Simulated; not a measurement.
Q: The mean radii <r> (bohr) of the occupied orbitals of an atom or ion are listed with their occupations. Calculated with a radial shooting solver on a logarithmic mesh with Libxc functionals: Dirac Kohn-Sham, PBE, spin-unpolarised, spherical densities, finite nucleus; Fermi nuclear charge, rms radius of each element as measured or else 0.836 A^(1/3) + 0.57 fm.

orbital  occ.      <r>
1s1/2       2  0.01411
2s1/2       2  0.05847
2p1/2       2  0.04746
2p3/2       4  0.05741
3s1/2       2   0.1521
3p1/2       2   0.1430
3p3/2       4   0.1610
3d3/2       4   0.1390
3d5/2       6   0.1443
4s1/2       2   0.3316
4p1/2       2   0.3303
4p3/2       4   0.3663
4d3/2       4   0.3643
4d5/2       6   0.3752
4f5/2       6   0.3676
4f7/2       8   0.3731
5s1/2       2   0.6984
5p1/2       2   0.7288
5p3/2       4   0.8077
5d3/2       4   0.9136
5d5/2       6   0.9419
6s1/2       2    1.539
6p1/2       2    1.720
6p3/2       4    1.946
7s1/2       2    4.072
6d3/2     0.8    3.056
6d5/2     1.2    3.231

Name the element and its charge. Open shells, if any, are shared by 2j + 1.

A: Z = 90, thorium, charge 0: Th in [Rn] 6d2 7s2. The 1s radius gives Z: for a bare nucleus <r> = (2 gamma + 1)/(2Z) with gamma = sqrt(1 - (Z/c)^2), 0.01393 bohr for Z = 90, and screening makes it slightly larger (0.01411 here). The occupations add up to 90, and the charge is Z minus that.

Cost: the run behind this needed 0.32 s (wall time) on one thread (processor not recorded).
